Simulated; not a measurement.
All-electron atom: U+ in [Rn] 5f3 7s2. Calculated with a radial shooting solver on a logarithmic mesh with Libxc functionals: Dirac Kohn-Sham, PBE, spin-unpolarised, spherical densities, point nucleus; open shells fill j = l - 1/2 first.

Unscreened Slater integrals over Kohn-Sham orbitals (hartree). Large and small components are both included. Empty in this configuration: 5f7/2.

\begin{tabular}{lr}
integral & value \\ \hline
F0(7s1/2,7s1/2) & 0.24332 \\
F0(7s1/2,5f5/2) & 0.30331 \\
G3(7s1/2,5f5/2) & 0.023284 \\
F0(7s1/2,6p3/2) & 0.29436 \\
G1(7s1/2,6p3/2) & 0.035597 \\
F0(7s1/2,6p1/2) & 0.29935 \\
G1(7s1/2,6p1/2) & 0.021522 \\
F0(7s1/2,5f7/2) & 0.30229 \\
G3(7s1/2,5f7/2) & 0.024863 \\
F0(5f5/2,5f5/2) & 0.63366 \\
F2(5f5/2,5f5/2) & 0.30873 \\
F4(5f5/2,5f5/2) & 0.19901 \\
F0(5f5/2,6p3/2) & 0.52890 \\
F2(5f5/2,6p3/2) & 0.24012 \\
G2(5f5/2,6p3/2) & 0.16931 \\
G4(5f5/2,6p3/2) & 0.12302 \\
F0(5f5/2,6p1/2) & 0.57714 \\
G2(5f5/2,6p1/2) & 0.21601 \\
F0(5f5/2,5f7/2) & 0.62444 \\
F2(5f5/2,5f7/2) & 0.30361 \\
F4(5f5/2,5f7/2) & 0.19551 \\
G2(5f5/2,5f7/2) & 0.30330 \\
G4(5f5/2,5f7/2) & 0.19535 \\
G6(5f5/2,5f7/2) & 0.14240 \\
F0(6p3/2,6p3/2) & 0.47931 \\
F2(6p3/2,6p3/2) & 0.26199 \\
F0(6p3/2,6p1/2) & 0.50858 \\
G2(6p3/2,6p1/2) & 0.26261 \\
F0(6p3/2,5f7/2) & 0.52390 \\
F2(6p3/2,5f7/2) & 0.24062 \\
G2(6p3/2,5f7/2) & 0.17371 \\
G4(6p3/2,5f7/2) & 0.12555 \\
F0(6p1/2,6p1/2) & 0.54658 \\
F0(6p1/2,5f7/2) & 0.57066 \\
G4(6p1/2,5f7/2) & 0.15548 \\
F0(5f7/2,5f7/2) & 0.61557 \\
F2(5f7/2,5f7/2) & 0.29890 \\
F4(5f7/2,5f7/2) & 0.19233 \\
F6(5f7/2,5f7/2) & 0.14013 \\
\end{tabular}

Cost: the run behind this took 0.28 s (wall time) on one thread (processor not recorded).
